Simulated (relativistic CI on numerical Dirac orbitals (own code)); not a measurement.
# Slater and spin-orbit integrals, Cf³⁴⁺

Method of calculation: Dirac-Coulomb-Breit CI, orbitals from a KLI potential per configuration, model QED (radiative potential, 1s self-energy scaled to tabulated hydrogen-like ionisation energies), unscaled Slater integrals (own radial code, finite nucleus).

Slater integrals F^k, G^k are unscaled and averaged over j, outside the closed core [Kr] 4d10; ζ comes from projecting the Hamiltonian with its Breit term on Σ l·s of the shell.

- 4f14.5s2.5p2: F^2(5p,5p) = 176420, ζ(5p) = 583120 cm⁻¹; <r>(5p) = 0.592, <r^2>(5p) = 0.3924 (bohr units).
- 4f14.5s.5p3: F^2(5p,5p) = 176450, G^1(5s,5p) = 225010, ζ(5p) = 581420 cm⁻¹; <r>(5s) = 0.5472, <r^2>(5s) = 0.3339, <r>(5p) = 0.5918, <r^2>(5p) = 0.3922 (bohr units).
- 4f14.5s2.5p.5d: ζ(5p) = 584160, F^2(5p,5d) = 167310, G^1(5p,5d) = 207890, G^3(5p,5d) = 133110, ζ(5d) = 62956 cm⁻¹; <r>(5p) = 0.592, <r^2>(5p) = 0.3924, <r>(5d) = 0.6375, <r^2>(5d) = 0.457 (bohr units).

Averages of the first 10 configurations, taken without configuration mixing, which lowers the lowest level and can move excited configurations by several eV; other configurations of the list can lie among them:

```
 Configuration  Parity  States  Average energy above the lowest level (eV)
  4f14.5s2.5p2    even      15                                       144.3
   4f14.5s.5p3     odd      40                                       297.8
4f14.5s2.5p.5d     odd      60                                       319.9
      4f14.5p4    even      15                                       459.1
  4f14.5s2.5d2    even      45                                       497.8
4f14.5s.5p2.5d    even     300                                       470.1
4f14.5s2.5p.5f    even      84                                       484.0
4f14.5s2.5p.5g     odd     108                                       627.8
  4f14.5p2.5d2    even     675                                       799.5
4f14.5s.5p2.5f     odd     420                                       634.7
```

The calculation behind this needed 2 s on one thread (processor not recorded).
